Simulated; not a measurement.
Th, configuration [Rn] 6d2 7s2 (the NIST ground configuration). Method: Dirac Kohn-Sham, PBEsol, spin-unpolarised, spherical densities, point nucleus; open shells fill j = l - 1/2 first; computed with a radial shooting solver on a logarithmic mesh with Libxc functionals.

Radial electron density D(r) = 4 pi r^2 rho(r):

r (bohr)  D(r) (e/bohr)
0.001462          33.69
0.002013          49.37
0.002772          69.69
0.003787          92.85
0.005215          116.5
0.007182          133.6
0.00989           137.6
0.01362           128.8
0.01876           121.1
0.02583           134.8
0.03557           164.7
0.04899           170.0
0.06746           143.8
0.09216           148.3
0.1269            166.3
0.1748            120.5
0.2407            105.4
0.3315            115.2
0.4565            64.09
0.6286            38.23
0.8657            27.65
1.192             13.54
1.642             8.039
2.261             4.114
3.089             1.860
4.254            0.8947
5.858            0.2647
8.067           0.03300
11.11          0.001406

D(r) has 4 maxima, at r = 0.00920, 0.0434, 0.121, 0.301 bohr, and minima at 0.0186, 0.0767, 0.215 bohr, inside which lie 2.06, 10.92, 30.06 electrons.

The run behind this took 0.2 s on one thread of Arm Neoverse V2. The host was shared with other jobs, which can slow a run.
